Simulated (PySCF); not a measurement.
Isomers of C5H12P2, mass 134.041 u with the commonest isotopes. Method: CAM-B3LYP/def2-SVPD in PySCF (dipole) on a GFN2-xTB geometry, gas phase. One conformer each, none proved a minimum here; rigid rotors.

**Question.** Order these by rotational constant C, smallest first.
A. `[CH2:1]=[CH:2][CH2:3][P@:4](=[CH2:5])([CH3:6])[PH2:7]` with C1–C2–C3–P4 108°, C2–C3–P4–C5 -76°, C3–P4–P7–H 173° and -95°
B. `[H]/[P:7]=[P:6]/[C:3]([CH2:2][CH3:1])([CH3:4])[CH3:5]` with C1–C2–C3–C4 177°, C2–C3–P6–P7 -137°
C. `[CH3:1][P:2]1[CH2:3][CH2:4][PH:5][CH2:6][CH2:7]1` with C1–P2–C3–C4 -164°, P2–C3–C4–P5 74°, C3–C4–P5–C6 -65°, C4–P5–C6–C7 65°
D. `[CH2:1]=[CH:2][P:3]([PH2:4])[CH2:5][CH2:6][CH3:7]` with C1–C2–P3–P4 -20°, C2–P3–P4–H 173° and 81°, C2–P3–C5–C6 172°, P3–C5–C6–C7 178°
E. `[CH3:1]/[CH:2]=[P:3]/[CH2:4][P:5]([CH3:6])[CH3:7]` with C2–P3–C4–P5 60°, P3–C4–P5–C6 171°

**Answer.** D (833.7 MHz), E (854.8 MHz), A (1034 MHz), C (1059 MHz), B (1128 MHz).

**Question.** Order these by out-of-plane moment Σ m c² = (Ia + Ib − Ic)/2, largest first.
A. `[CH3:1]/[CH:2]=[P:3]/[CH2:4][P:5]([CH3:6])[CH3:7]` with C2–P3–C4–P5 60°, P3–C4–P5–C6 171°
B. `[CH2:1]=[CH:2][P:3]([PH2:4])[CH2:5][CH2:6][CH3:7]` with C1–C2–P3–P4 -20°, C2–P3–P4–H 173° and 81°, C2–P3–C5–C6 172°, P3–C5–C6–C7 178°
C. `[CH2:1]=[CH:2][CH2:3][P@:4](=[CH2:5])([CH3:6])[PH2:7]` with C1–C2–C3–P4 108°, C2–C3–P4–C5 -76°, C3–P4–P7–H 173° and -95°
D. `[H]/[P:7]=[P:6]/[C:3]([CH2:2][CH3:1])([CH3:4])[CH3:5]` with C1–C2–C3–C4 177°, C2–C3–P6–P7 -137°
E. `[CH3:1][P:2]1[CH2:3][CH2:4][PH:5][CH2:6][CH2:7]1` with C1–P2–C3–C4 -164°, P2–C3–C4–P5 74°, C3–C4–P5–C6 -65°, C4–P5–C6–C7 65°

**Answer.** D (82.70 u·Å²), A (70.21 u·Å²), C (67.83 u·Å²), B (41.66 u·Å²), E (34.54 u·Å²).

**Question.** Order these by rotational constant B, smallest first.
A. `[CH3:1]/[CH:2]=[P:3]/[CH2:4][P:5]([CH3:6])[CH3:7]` with C2–P3–C4–P5 60°, P3–C4–P5–C6 171°
B. `[CH2:1]=[CH:2][CH2:3][P@:4](=[CH2:5])([CH3:6])[PH2:7]` with C1–C2–C3–P4 108°, C2–C3–P4–C5 -76°, C3–P4–P7–H 173° and -95°
C. `[CH2:1]=[CH:2][P:3]([PH2:4])[CH2:5][CH2:6][CH3:7]` with C1–C2–P3–P4 -20°, C2–P3–P4–H 173° and 81°, C2–P3–C5–C6 172°, P3–C5–C6–C7 178°
D. `[H]/[P:7]=[P:6]/[C:3]([CH2:2][CH3:1])([CH3:4])[CH3:5]` with C1–C2–C3–C4 177°, C2–C3–P6–P7 -137°

**Answer.** A (865.6 MHz), C (1019 MHz), D (1255 MHz), B (1308 MHz).

```json
{"SMILES": "C=CC[P@](=C)(C)P", "point group": "C1", "Ia (u·Å²)": "238.08", "Ib (u·Å²)": "386.33", "Ic (u·Å²)": "488.75", "κ": "-0.50", "μa (D)": "0.70", "μb (D)": "1.06", "μc (D)": "1.41"}
{"SMILES": "CP1CCPCC1", "point group": "Cs", "Ia (u·Å²)": "158.57", "Ib (u·Å²)": "387.73", "Ic (u·Å²)": "477.22", "κ": "-0.77", "μa (D)": "0.49", "μb (D)": "0.00", "μc (D)": "0.15"}
{"SMILES": "C/C=P/CP(C)C", "point group": "C1", "Ia (u·Å²)": "147.79", "Ib (u·Å²)": "583.86", "Ic (u·Å²)": "591.24", "κ": "-0.99", "μa (D)": "0.82", "μb (D)": "0.26", "μc (D)": "0.42"}
{"SMILES": "C=CP(P)CCC", "point group": "C1", "Ia (u·Å²)": "193.34", "Ib (u·Å²)": "496.17", "Ic (u·Å²)": "606.19", "κ": "-0.79", "μa (D)": "0.53", "μb (D)": "0.46", "μc (D)": "0.33"}
{"SMILES": "[H]/P=P/C(C)(C)CC", "point group": "C1", "Ia (u·Å²)": "210.44", "Ib (u·Å²)": "402.85", "Ic (u·Å²)": "447.90", "κ": "-0.80", "μa (D)": "1.23", "μb (D)": "0.34", "μc (D)": "0.33"}
```

Cost: 5 timed runs behind this (TDDFT CAM-B3LYP/def2-SVPD; inputs of 19 atoms) took 41 s to 2.5 min of wall time each (median 56 s), on one thread of various Arm Neoverse and Intel Xeon processors (where recorded). Some hosts were shared with other jobs, which can slow a run.
